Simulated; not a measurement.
Program: an electronic-structure code.

Input file:

```yaml
accuracy: low
crystal:
  lattice:
    - [7.529072, 0.0, 0.0]
    - [0.0, 7.529072, 0.0]
    - [0.0, 0.0, 7.529072]
  atoms:
    - { symbol: C, position: [0.04789887, 0.26486827, 0.38974382] }
    - { symbol: C, position: [0.19092232, 0.24769579, 0.263134] }
    - { symbol: O, position: [0.12605243, 0.34729664, 0.09396248] }
    - { symbol: H, position: [0.06511243, 0.44236364, 0.15514169] }
    - { symbol: H, position: [0.3041494, 0.34053514, 0.30661413] }
    - { symbol: H, position: [0.2285319, 0.10628061, 0.20093636] }
    - { symbol: H, position: [0.04786267, 0.15376971, 0.48204916] }
    - { symbol: H, position: [0.07183172, 0.38135107, 0.48606688] }
    - { symbol: H, position: [-0.08610209, 0.26871819, 0.34949817] }
    - { symbol: C, position: [0.57214714, 0.48458444, 0.6763259] }
    - { symbol: C, position: [0.38344292, 0.37807464, 0.67224092] }
    - { symbol: O, position: [0.36357109, 0.20101051, 0.73415072] }
    - { symbol: H, position: [0.2839195, 0.23487534, 0.84172258] }
    - { symbol: H, position: [0.28119999, 0.4851483, 0.6992024] }
    - { symbol: H, position: [0.35683216, 0.34292333, 0.53509955] }
    - { symbol: H, position: [0.53346674, 0.62241382, 0.66911453] }
    - { symbol: H, position: [0.63130486, 0.49164525, 0.8118105] }
    - { symbol: H, position: [0.68032666, 0.43823618, 0.58393298] }
    - { symbol: C, position: [0.4656506, 0.7905717, 0.05842999] }
    - { symbol: C, position: [0.50578359, 0.69804959, 0.23577246] }
    - { symbol: O, position: [0.6364955, 0.54941592, 0.21777437] }
    - { symbol: H, position: [0.72735042, 0.54804272, 0.31997758] }
    - { symbol: H, position: [0.52294301, 0.79867017, 0.34375757] }
    - { symbol: H, position: [0.40278147, 0.6368128, 0.30852553] }
    - { symbol: H, position: [0.34097902, 0.83462374, 0.0392394] }
    - { symbol: H, position: [0.56356308, 0.89213834, 0.02091222] }
    - { symbol: H, position: [0.49213591, 0.69618067, -0.05936138] }
    - { symbol: C, position: [0.92722567, -0.06273338, 1.01803566] }
    - { symbol: C, position: [0.80755241, 0.09935031, 1.04178527] }
    - { symbol: O, position: [0.72244544, 0.11338193, 1.2065947] }
    - { symbol: H, position: [0.61604571, 0.17225871, 1.21255712] }
    - { symbol: H, position: [0.90115041, 0.20591516, 1.05130259] }
    - { symbol: H, position: [0.69213368, 0.09857881, 0.92943513] }
    - { symbol: H, position: [0.97504005, -0.09404792, 0.88260288] }
    - { symbol: H, position: [1.03482733, -0.03630724, 1.11588384] }
    - { symbol: H, position: [0.87170794, -0.18561625, 1.07325471] }
basis:
  ecutwfc: 420.0
kpoints:
  mp_grid: { grid: [1, 1, 1] }
hamiltonian:
  xc: pbe
  dispersion: d3bj
scf:
  occupations: { method: fermi_dirac, width: 0.05 }
  lower_state_search: "off"
  max_iter: 90
md:
  timestep: 0.5
  n_steps: 25
  ensemble: nvt_langevin
  temperature: 1000.0
  initial_velocities: maxwell_boltzmann
  seed: 391010
  temperature_schedule: [{ n_steps: 500, end_temperature: 100.0 }]
```

Run as:

```bash
$ dft run input.yaml --threads 1 --pin off --max-ram 3072MiB --backend cpu --events-out ev --progress --plain --runs-dir out
```

Q: Does this input run?

A: The input was rejected before any iteration.

```
Error: invalid value for `md.temperature_schedule`: takes 500 steps (the sum of its n_steps), more than the run's md.n_steps: 25 — raise that, or shorten the schedule
```

Timing: the PBE-D3(BJ) dynamics run behind this (36 atoms in its input) lasted 0.05 s of wall time on one thread of Arm Neoverse V2, with a peak memory of 0.09 GiB. The host was shared, so the time is rough. The program was a development build.
